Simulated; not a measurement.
Stepwise reaction of `C[Si](C)(N)N` with hydrogen fluoride, as a gas-phase model of exchange steps in deposition or etching. ΔE in kJ/mol; ΔG adds harmonic PBE0-D4 terms to CCSD(T)/CBS, at 1 bar.

Computed with an electronic-structure code on PBE0-D4/def2-TZVP structures; ΔE is electronic, products minus reactants. CCSD(T)/CBS is the MP2 limit (def2-TZVPP, def2-QZVPP) plus CCSD(T) − MP2 in def2-TZVPP, frozen cores. This one scheme is used for every species. Functionals use def2-TZVPP. B3LYP here is the variant with VWN-RPA as its local correlation; programs differ in this. One conformer a species, not always the lowest.

```tsv
step	reaction	PBE-D4	B3LYP-D4	ωB97M-V	CCSD(T)/CBS	ΔG(500 K)
1	`C[Si](C)(N)N` + H–F → `C[Si](C)(N)F` + NH₃	-100.9	-106.2	-105.8	-100.5	-101.9
2	`C[Si](C)(N)F` + H–F → `C[Si](C)(F)F` + NH₃	-88.1	-93.6	-92.7	-90.1	-86.1
```

Problem. By hand: ΔE of the 2 steps together at CCSD(T)/CBS.

Solution. (-100.5) + (-90.1) = -190.6 kJ/mol, or -95.3 kJ/mol a step.

In ΔE each step is higher than the one before. All are downhill at CCSD(T)/CBS. ΔG lies between -101.9 and -86.1 kJ/mol a step. PBE-D4 differs from CCSD(T)/CBS by -0.4 to 2.0 kJ/mol a step. Isolated molecules leave out the surface, adducts and barriers. Largest T1 diagnostic: 0.011.

Wall-clock times of runs on species here (2 to 15 atoms): PBE-D4/def2-TZVPP single point (5 runs), 0.2 to 2.4 s each; CCSD(T)/def2-TZVPP single point (5 runs), 0.25 s to 3 min each. They ran on 2 to 4 threads of various AMD EPYC, Arm Neoverse and Intel Xeon processors (where recorded). Some hosts were shared, and the program was a development build.
